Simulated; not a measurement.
Reactions of FGeH5OSSi (`F[SiH](S)[O][GeH3]`).

Calculated with an electronic-structure code (gas phase, PBE0-D4/def2-TZVP geometries, no zero-point term in ΔE). CCSD(T)/CBS adds triple-zeta CCSD(T) − MP2 to the extrapolated MP2 energy (def2 sets, frozen cores). This one scheme is used for every species, atoms too. For atomizations the MP2-based limit and the directly extrapolated one differ by several kJ/mol either way, and by 10 to 25 for some Ge, Se and Sn compounds, so smaller differences from it don't rank the levels. Functionals use def2-TZVPP. B3LYP here is the variant with VWN-RPA as its local correlation; programs differ in this. No spin–orbit coupling; open shells (•) take unrestricted orbitals. Spin–orbit coupling would lower the free atoms: a little for F, O, S, Si; clearly for Ge. Bonds to Ge are less sure, by a few kJ/mol each and by 10 to 20 or more in all where they break to atoms, as the def2 sets lack core-valence functions. Scalar relativity is left out up to krypton. Each species was taken in one conformer, which may not be the lowest.

| reaction | PBE0-D4 (kJ/mol) | HF/CBS(def2) (kJ/mol) | B3LYP-D4 (kJ/mol) |
| --- | --- | --- | --- |
| `F[SiH](S)[O][GeH3]` + H₂ → `F[SiH2][O][GeH3]` + H₂S | 49 | 20 | 45 |
| `F[SiH](S)[O][GeH3]` + `BNC` → `B[N](C)[GeH3]` + `O[SiH](F)S` | 38 | 59 | 43 |
| `F[SiH](S)[O][GeH3]` + CH₃OH → `CO[SiH](F)[O][GeH3]` + H₂S | -51 | -76 | -62 |
| `F[SiH](S)[O][GeH3]` + H–F → `F[SiH](F)[O][GeH3]` + H₂S | -91 | -130 | -103 |
| `F[SiH](S)[O][GeH3]` + `CC#CO` → `CC#C[O][GeH3]` + `O[SiH](F)S` | -2 | 5 | -2 |
| `F[SiH](S)[O][GeH3]` → `[OH][GeH3]` + `F[Si]S` | 273 | 292 | 265 |
| `F[SiH](S)[O][GeH3]` → `[OH][GeH]([F])[S][SiH3]` | 119 | 152 | 130 |
| `F[SiH](S)[O][GeH3]` + `N[SiH2]F` → `F[SiH2][NH][GeH3]` + `O[SiH](F)S` | 25 | 40 | 31 |
| `F[SiH](S)[O][GeH3]` → F• + Ge• + 5 H• + O• + S• + Si• | 3298 | 2448 | 3323 |
| `F[SiH](S)[O][GeH3]` + NH₃ → `N[SiH](F)S` + `[OH][GeH3]` | 53 | 66 | 58 |

Task: Give the CCSD(T)/CBS values in the same order. (Estimate.)

Result: Computed: 46, 35, -61, -100, -1, 278, 132, 26, 3378, 59 kJ/mol.

Largest T1 diagnostic: 0.015, for `F[Si]S`.

Wall-clock times of runs on species here (2 to 13 atoms): PBE0-D4/def2-TZVPP single point (20 runs), 0.05 to 5.5 s each on 2 to 4 threads, plus one NVIDIA H100 GPU for one of the runs; PBE0-D4/def2-TZVP vibrational analysis (18 runs), 0.15 s to 3.6 min each on 2 to 4 threads, plus one NVIDIA H100 GPU for 2 of the runs. They ran on various AMD EPYC, Arm Neoverse and Intel Xeon processors (where recorded). Some hosts and some GPUs were shared with other jobs. The program was a development build.
